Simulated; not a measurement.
Reactions of Cl₂H₂O₂Ti, SMILES `[OH][Ti]([OH])([Cl])[Cl]`.

Computed with an electronic-structure code on PBE0-D4/def2-TZVP structures; ΔE is electronic, products minus reactants. CBS: MP2 limit from def2 TZ/QZ plus the TZ coupled-cluster correction, frozen cores. This one scheme is used for every species. DFT in def2-TZVPP. For Ge, Ti outer-core shells are correlated without core-valence functions, which leaves a few kJ/mol of doubt a bond. Scalar relativity is left out up to krypton. Each species was taken in one conformer, which may not be the lowest.

```tsv
reaction	ωB97M-V (kJ/mol)
`[OH][Ti]([OH])([Cl])[Cl]` + `C[BH][AlH2]` → `[CH3][Ti]([OH])([Cl])[Cl]` + `O[BH][AlH2]`	12
`[OH][Ti]([OH])([Cl])[Cl]` + `Cl[CH2][GeH]([Cl])[Cl]` → `[OH][Ti]([Cl])([Cl])[Cl]` + `[OH][GeH]([Cl])[CH2]Cl`	19
`[OH][Ti]([OH])([Cl])[Cl]` + CH₄ → `[CH3][Ti]([OH])([OH])[Cl]` + HCl	177
`[OH][Ti]([OH])([Cl])[Cl]` + CH₄ → `[CH3][Ti]([OH])([Cl])[Cl]` + H₂O	152
```

Give the CCSD(T)/CBS values in the same order. (An estimate is asked.)

The program gave: 9, 11, 175, 144 kJ/mol.

Largest T1 diagnostic: 0.024, for `[OH][Ti]([Cl])([Cl])[Cl]`.

Wall times of runs on species here (2 to 10 atoms): PBE0-D4/def2-TZVPP single point (11 runs), 0.2 to 5 s each; CCSD(T)/def2-TZVPP single point (11 runs), 0.25 s to 6.5 min each. They ran on 2 to 4 threads of various AMD EPYC, Arm Neoverse and Intel Xeon processors (where recorded). Some hosts were shared with other jobs. The program was a development build.
